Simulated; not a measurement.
input.yaml

```yaml
crystal:
  periodic: [false, false, false]
  atoms:
    - { symbol: Si, position_ang: [-1.1289, 0.4647, -0.6273] }
    - { symbol: Cl, position_ang: [0.1888, -1.5172, -1.371] }
    - { symbol: H, position_ang: [-0.8395, 0.9453, -1.9706] }
    - { symbol: H, position_ang: [-1.7419, 1.6289, 0.0546] }
    - { symbol: H, position_ang: [-1.9994, -0.6276, -0.2308] }
    - { symbol: H, position_ang: [0.9485, -0.4321, 1.1093] }
    - { symbol: "N", position_ang: [0.6499, 0.7153, 0.4983] }
    - { symbol: H, position_ang: [0.7886, -1.9366, 0.2169] }
    - { symbol: F, position_ang: [1.143, -1.6067, 1.3132] }
    - { symbol: H, position_ang: [0.5767, 1.483, 1.1471] }
    - { symbol: H, position_ang: [1.4141, 0.883, -0.1398] }
basis:
  gaussian: { orbitals: def2-mTZVP }
hamiltonian:
  xc: b3lyp
  dispersion: d4
relax:
  f_tol: 0.15
  max_steps: 25
  restrain:
    - { distance: [0, 6], at: 1.82, k: 30.0 }
    - { distance: [5, 8], at: 0.88, k: 30.0 }
    - { distance: [7, 1], at: 1.33, k: 30.0 }
    - { distance: [0, 1], at: 3.43, k: 30.0 }
    - { distance: [5, 6], at: 2.32, k: 30.0 }
    - { distance: [7, 8], at: 2.18, k: 30.0 }
```

Run as:

```bash
$ dft run input.yaml --threads 2 --pin off --max-ram 3072MiB --backend cpu --events-out ev --progress --plain --runs-dir out
```

Hardware: 2 threads of Arm Neoverse V1 (shared host).

Q: Roughly how long does this run take, and how much memory?

A: 29 s, with a peak of 0.21 GiB, for 10 ionic steps.
